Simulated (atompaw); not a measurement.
Scattering properties, PAW (atompaw) potential for nickel (Ni)

```
Element                 : Ni (Z = 28)
Generator               : atompaw 4.2.0.5
Type                    : PAW
Functional              : PBE
Relativity              : scalar-relativistic
Frozen core             : [Ar]
Valence charge          : 10
Reference configuration : 3d8 4s1.75 4p0 (charge +0.25)
Partial waves           : 4s (bound): rc 2.80 bohr; 4s channel at 4 Ry: rc 3.00 bohr; 4p (bound, empty): rc 2.96 bohr; 4p channel at 3.1 Ry: rc 3.00 bohr; 3d (bound): rc 1.15 bohr; 3d channel at 0.05 Ry: rc 1.15 bohr
Local potential         : bessel scheme, radius 2.15 bohr
Core correction         : smooth core density matched at 2.45 bohr
Augmentation charge     : sinc compensation charge, radius 2.60 bohr; PAW radius 3.00 bohr; waves and projectors: custom rrkj gramschmidtortho
```

The phase is arctan(r·u′/u) with u = r·R(r), unwrapped; energies in Ry, scanned from -3 to 5 Ry. A pole is an energy at which the radial function vanishes at the test radius. The pseudo phase is shifted by a multiple of π to meet the all-electron one at the reference energy, and phase errors are pseudo minus all-electron; the curves can meet again beyond the range given. Levels narrower than the energy grid can be missing from the lists of poles.

```json
{"channel": "s", "radius (bohr)": "3.02", "reference energy (Ry)": "-0.55", "poles, all-electron": "0.28", "poles, pseudo": "0.26", "unbroken range about the reference energy with phases within 0.05 rad": "below 2.1", "phase error 1 Ry above the reference energy (rad)": "-0.005"}
{"channel": "p", "radius (bohr)": "3.02", "reference energy (Ry)": "-0.20", "poles, all-electron": "1.11", "poles, pseudo": "1.11", "unbroken range about the reference energy with phases within 0.05 rad": "the whole range", "phase error 1 Ry above the reference energy (rad)": "-0.002"}
{"channel": "d", "radius (bohr)": "3.02", "reference energy (Ry)": "-0.81", "poles, all-electron": "-0.77, 2.65", "poles, pseudo": "-0.77, 2.67", "unbroken range about the reference energy with phases within 0.05 rad": "below 4.4", "phase error 1 Ry above the reference energy (rad)": "+0.000"}
```

Phases in the p channel:

```json
{"E (Ry)": "-3.00", "all-electron": "1.362", "pseudo": "1.361"}
{"E (Ry)": "-2.52", "all-electron": "1.339", "pseudo": "1.338"}
{"E (Ry)": "-2.04", "all-electron": "1.305", "pseudo": "1.304"}
{"E (Ry)": "-1.56", "all-electron": "1.252", "pseudo": "1.251"}
{"E (Ry)": "-1.08", "all-electron": "1.151", "pseudo": "1.150"}
{"E (Ry)": "-0.60", "all-electron": "0.882", "pseudo": "0.881"}
{"E (Ry)": "-0.12", "all-electron": "-0.299", "pseudo": "-0.300"}
{"E (Ry)": "0.36", "all-electron": "-1.270", "pseudo": "-1.272"}
{"E (Ry)": "0.84", "all-electron": "-1.503", "pseudo": "-1.504"}
{"E (Ry)": "1.32", "all-electron": "-1.611", "pseudo": "-1.613"}
{"E (Ry)": "1.80", "all-electron": "-1.693", "pseudo": "-1.694"}
{"E (Ry)": "2.28", "all-electron": "-1.785", "pseudo": "-1.786"}
{"E (Ry)": "2.76", "all-electron": "-1.942", "pseudo": "-1.942"}
{"E (Ry)": "3.24", "all-electron": "-2.395", "pseudo": "-2.396"}
{"E (Ry)": "3.72", "all-electron": "-3.760", "pseudo": "-3.779"}
{"E (Ry)": "4.20", "all-electron": "-4.342", "pseudo": "-4.359"}
{"E (Ry)": "4.68", "all-electron": "-4.513", "pseudo": "-4.531"}
```

The atompaw run behind this took 2.5 s (wall time) on one thread (processor not recorded).
